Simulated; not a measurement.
Reactions of `CC(=N)BO`.

Calculated with an electronic-structure code (gas phase, PBE0-D4/def2-TZVP geometries, no zero-point term in ΔE). CBS: MP2 limit from def2 TZ/QZ plus the TZ coupled-cluster correction, frozen cores. This one scheme is used for every species. Double bonds are as drawn, so ΔE can hold a change between cis and trans. DFT in def2-TZVPP. Triplets are unrestricted, without spin–orbit coupling. One conformer a species, not always the lowest. Close contacts that the SMILES don't draw, and that count in the energies: N···B 1.92 Å in `B/C=N\BO`.

```tsv
reaction	PBE0-D4 (kJ/mol)	ωB97X-V (kJ/mol)	CCSD/CBS(def2) (kJ/mol)	r2SCAN-D4 (kJ/mol)
`CC(=N)BO` + CH₃SH → `CSBO` + `CC=N`	-73	-68	-66	-75
`CC(=N)BO` → `[CH2]` (triplet) + `N=CBO`	444	456	434	425
`CC(=N)BO` + `C[SiH2][SiH2]O` → `BC(C)=N` + `C[SiH](O)[SiH2]O`	66	64	61	61
`CC(=N)BO` + HCl → `CC(=N)BCl` + H₂O	45	50	47	48
`CC(=N)BO` + `OCO` → `OBOCO` + `CC=N`	-122	-124	-123	-127
`CC(=N)BO` → `CC1OB1N`	-53	-46	-35	-51
`CC(=N)BO` + H₂ → `N=CBO` + CH₄	-58	-58	-61	-56
`CC(=N)BO` + `B/C=N/C` → `B/C=N\BO` + `CC(C)=N`	-111	-98	-94	-117
`CC(=N)BO` + `C=N` → `C=NC(C)=N` + `BO`	11	12	20	8
`CC(=N)BO` + `F[SiH](F)Cl` → `OB[Si](F)(F)Cl` + `CC=N`	21	25	30	26
```

Task: Give the CCSD(T)/CBS values in the same order. (Estimate.)

Result: Computed: -67, 445, 62, 45, -121, -35, -58, -99, 18, 31 kJ/mol.

Largest T1 diagnostic: 0.016, for `B/C=N\BO`.

Wall-clock times of runs on species here (2 to 13 atoms): PBE0-D4/def2-TZVPP single point (25 runs), 0.05 to 7 s each; PBE0-D4/def2-TZVP vibrational analysis (19 runs), 0.15 s to 4.8 min each. They ran on 2 to 4 threads of various AMD EPYC, Arm Neoverse and Intel Xeon processors (where recorded). Some hosts were shared with other jobs. The program was a development build.
